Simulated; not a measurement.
Input (SVWN5/def2-TZVPD):

Input:
```yaml
crystal:
  periodic: [false, false, false]
  atoms:
    - {symbol: Hf, position_ang: [0.11165211, -0.07611599, 0.15421151]}
    - {symbol: O, position_ang: [0.89423775, 0.03190528, -1.41192347]}
    - {symbol: F, position_ang: [-1.68809485, 0.58056766, 0.02135096]}
basis:
  gaussian:
    orbitals: def2-TZVPD
hamiltonian:
  xc: {name: SVWN5}
magnetization: {spin_polarized: true, initial_magnetization: 1}
output: {forces: true}
```

End of the output:

```
748 factors; their error is unknown
mean field: 0.39 GiB planned
mean field evaluation 1: about -6025.1474 eV, gradient 6.6e1 eV
mean field evaluation 2: about -5730.6239 eV, gradient 2.2e2 eV
mean field evaluation 4: about -6038.9789 eV, gradient 2.1e1 eV
mean field evaluation 8: about -6040.4300 eV, gradient 1.6e-1 eV
mean field evaluation 16: about -6040.4246 eV, gradient 1.5e-3 eV
mean field -6040.42462799 eV, -221.9815107319 hartree, gradient 1.4e-5 eV, S^2 0.752579; 0 other end points of the search recorded, 0 dependent functions left out
the calculation of the forces begins
reference -6040.42466995 eV, -221.9815122739 hartree; 15, 14 occupied and 108, 109 virtual orbitals, 748 factors
Total energy: -6040.42466995 eV, -221.9815122739 hartree
Atom 0 at     0.111652    -0.076116     0.154212 Å, force    -0.356163     0.168050    -0.183475 eV/Å
Atom 1 at     0.894238     0.031905    -1.411923 Å, force    -0.211497     0.018386     0.226936 eV/Å
Atom 2 at    -1.688095     0.580568     0.021351 Å, force     0.567660    -0.186436    -0.043460 eV/Å
Dipole moment:     0.167028    -0.269024     0.870891 e Å
```

The spin state was set by rule; other spins were not relaxed.
